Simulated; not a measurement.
Results of a calculation; reference values are marked as such.
Lr99+, 4 electrons, occupied as [He] 2s2 (the NIST ground configuration). Code: a radial shooting solver on a logarithmic mesh with Libxc functionals. Model: non-relativistic Kohn-Sham, LDA (Slater exchange, Perdew-Wang correlation), spin-unpolarised, spherical densities, point nucleus; relativity is left out, which matters for an element this heavy.

Normalised radial functions P(r) = r R(r), r in bohr:

```
   r/bohr * 1s, o 2s (the largest magnitude, 7.39, reaches the edge; | marks zero, & curves that meet)
0.0006522                             | o  *
0.0008699                             | o   *
 0.001151                             |  o    *
 0.001535                             |  o      *
 0.002048                             |   o        *
 0.002731                             |    o          *
 0.003613                             |     o            *
 0.004819                             |       o             *
 0.006428                             |       o                *
 0.008573                             |       o                  *
  0.01134                             |      o                   *
  0.01513                             |   o                   *
  0.02018                            o|                  *
  0.02691                      o      |            *
  0.03561                o            |      *
   0.0475             o               |  *
  0.06335              o              |*
  0.08449                   o         *
   0.1118                        o    *
   0.1491                            o*
   0.1989                             &
```

1s: eigenvalue -140728 eV, 0 radial nodes, <r> = 0.0146 bohr, 90 % of the charge inside 0.0260 bohr. 2s: eigenvalue -34393 eV, 1 radial node at r = 0.0195 bohr, <r> = 0.0591 bohr, 90 % of the charge inside 0.0900 bohr.

Run time: the calculation behind this needed 0.02 s of wall time on one thread (processor not recorded).
